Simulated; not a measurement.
Reactions of CH3ClOSi (`CO[Si]Cl`).

Calculated with an electronic-structure code (gas phase, PBE0-D4/def2-TZVP geometries, no zero-point term in ΔE). CCSD(T)/CBS adds triple-zeta CCSD(T) − MP2 to the extrapolated MP2 energy (def2 sets, frozen cores). This one scheme is used for every species, atoms too. Functionals use def2-TZVPP. B3LYP here is the variant with VWN-RPA as its local correlation; programs differ in this. Open shells (•) are unrestricted, without spin–orbit coupling. Spin–orbit coupling would lower the free atoms: a little for C, Cl, O, Si. Elements past krypton have def2 core potentials. For Ge, I outer-core shells are correlated without core-valence functions, so the limit isn't a true one: a few kJ/mol of doubt a bond, and 10 to 20 or more in all where bonds break to atoms. Scalar relativity is left out up to krypton. One conformer a species, not always the lowest.

```
                                                      reaction  B3LYP-D4 (kcal/mol)  CCSD(T)/CBS(def2) (kcal/mol)
                            `CO[Si]Cl` + CH₄ → `CO[Si]C` + HCl                 41.0                          39.2
                             `CO[Si]Cl` + H₂ → `CO[SiH]` + HCl                 34.3                          33.4
                       `CO[Si]Cl` → C• + Cl• + 3 H• + O• + Si•                617.4                         619.3
    `CO[Si]Cl` + `[OH][GeH2][I]` → `C[O][GeH2][I]` + `O[Si]Cl`                  3.6                           2.6
                 `CO[Si]Cl` + `CC(N)F` → `CNC(C)F` + `O[Si]Cl`                 -3.8                          -5.3
                            `CO[Si]Cl` + NH₃ → `CO[Si]N` + HCl                 10.6                           9.6
                                `CO[Si]Cl` → `[SiH]Cl` + `C=O`                 65.6                          66.1
                                   `CO[Si]Cl` → `ClC1O[SiH2]1`                 54.7                          52.2
`CO[Si]Cl` + `[SiH3]N[SiH3]` → `[SiH3]N([SiH3])[Si]Cl` + CH₃OH                  9.9                           8.5
                            `CO[Si]Cl` + H₂O → `CO[Si]O` + HCl                  0.7                           0.4
```

Largest T1 diagnostic: 0.015, for `CO[SiH]`.

Wall times of runs on species here (2 to 13 atoms): PBE0-D4/def2-TZVPP single point (21 runs), 0.05 to 9 s each on 2 to 4 threads; B3LYP-D4/def2-TZVPP single point (21 runs), 0.1 to 14 s each on 2 to 4 threads; PBE0-D4/def2-TZVP relaxation (21 runs), 0.15 to 74 s each on 2 to 4 threads; CCSD(T)/def2-TZVPP single point (21 runs), 0.1 s to 11 min each on 2 to 4 threads, plus one NVIDIA H100 GPU for one of the runs; PBE0-D4/def2-TZVP vibrational analysis (20 runs), 0.15 s to 6.6 min each on 2 to 4 threads. They ran on various AMD EPYC and Arm Neoverse processors (where recorded). Some hosts and some GPUs were shared, so the times are rough. The program was a development build.
